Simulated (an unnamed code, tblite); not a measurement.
Forces on Ga(S2COMe)3 (C₆H₉GaO₃S₆) at its r2SCAN-D4/def2-SVP geometry. Charge 0, multiplicity 1.

The xTB rows come from tblite. B3LYP takes the VWN-RPA correlation. Single mean-field runs in def2-TZVP are fitted with def2-universal-jkfit.

GFN2-xTB (tblite), largest force 0.62 eV/Å:

```xyz
25
positions Å, forces eV/Å
Ga    0.031   -0.613   -0.130   -0.009    0.222    0.044
S    -1.374   -2.144    1.114   -0.194    0.018    0.545
C    -1.031   -1.082    2.406   -0.076   -0.029    0.231
O    -1.570   -1.387    3.574    0.347    0.335   -0.392
C    -1.315   -0.547    4.702   -0.007   -0.056   -0.138
S    -0.046    0.292    2.174   -0.251   -0.289    0.362
H    -1.859   -1.002    5.538    0.146    0.115   -0.238
H    -0.236   -0.512    4.915   -0.275    0.005   -0.059
H    -1.681    0.473    4.509    0.109   -0.257    0.047
S    -0.507   -1.418   -2.349   -0.373    0.198   -0.396
C    -1.682   -0.181   -2.288   -0.165    0.043   -0.172
O    -2.460   -0.060   -3.350    0.203    0.140    0.570
C    -3.477    0.945   -3.360    0.119   -0.084    0.036
S    -1.822    0.828   -0.920   -0.219   -0.123   -0.463
H    -3.983    0.844   -4.327    0.148    0.017    0.263
H    -4.183    0.781   -2.532    0.185    0.054   -0.204
H    -3.026    1.944   -3.260   -0.120   -0.256   -0.010
S     2.122   -1.801    0.148    0.549    0.171   -0.069
C     2.789   -0.348   -0.450    0.236    0.041   -0.042
O     4.104   -0.315   -0.575   -0.577    0.225   -0.042
C     4.731    0.867   -1.078   -0.100   -0.098    0.052
S     1.789    0.974   -0.856    0.493   -0.182   -0.016
H     5.805    0.652   -1.087   -0.299    0.047    0.007
H     4.369    1.087   -2.094    0.084   -0.044    0.264
H     4.511    1.724   -0.422    0.045   -0.214   -0.179
```

PBE-D4/def2-TZVP (unnamed code), largest force 0.53 eV/Å:

```
Ga -0.001 0.041 0.008
S -0.026 -0.008 0.067
C 0.222 0.176 -0.367
O -0.312 -0.395 0.161
C 0.107 0.253 0.222
S -0.020 -0.034 0.023
H 0.013 0.004 -0.041
H -0.042 0.005 0.001
H 0.017 -0.036 0.018
S -0.046 0.015 -0.054
C 0.228 0.025 0.405
O -0.027 -0.261 -0.459
C -0.217 0.268 0.073
S -0.014 -0.021 -0.038
H 0.030 -0.008 0.030
H 0.021 0.014 -0.034
H -0.027 -0.033 -0.005
S 0.072 0.011 -0.009
C -0.459 0.071 0.014
O 0.380 -0.353 0.099
C 0.074 0.321 -0.126
S 0.037 -0.026 -0.001
H -0.042 -0.007 0.007
H 0.020 0.000 0.037
H 0.015 -0.026 -0.031
```

B3LYP-D4/def2-TZVP (unnamed code), largest force 0.49 eV/Å:

```
Ga 0.000 -0.006 -0.002
S 0.042 0.151 0.232
C 0.035 0.037 -0.044
O -0.011 -0.086 -0.149
C 0.096 0.304 0.378
S -0.161 -0.226 0.022
H 0.160 0.127 -0.265
H -0.346 -0.022 -0.052
H 0.102 -0.327 0.075
S -0.205 0.190 -0.017
C 0.026 0.016 0.061
O 0.126 -0.114 0.029
C -0.343 0.356 0.013
S 0.036 -0.169 -0.217
H 0.166 0.019 0.290
H 0.211 0.047 -0.276
H -0.148 -0.314 -0.050
S 0.138 0.222 -0.100
C -0.063 0.024 -0.002
O -0.100 -0.129 0.054
C 0.198 0.419 -0.173
S 0.150 -0.221 0.072
H -0.331 0.051 0.009
H 0.131 -0.075 0.315
H 0.088 -0.272 -0.203
```

Wall time of the runs with 25 atoms in the input: PBE-D4/def2-TZVP single point in the unnamed code, 5.5 s on one NVIDIA H100 GPU, with 2 threads; B3LYP-D4/def2-TZVP single point in the unnamed code, 8 s on one NVIDIA H100 GPU, with 2 threads. They ran on 2 threads of AMD EPYC 7R13, plus one NVIDIA H100 GPU. Each time covers all that its run computed. The hosts and some GPUs were shared with other jobs. The unnamed code was a development build.
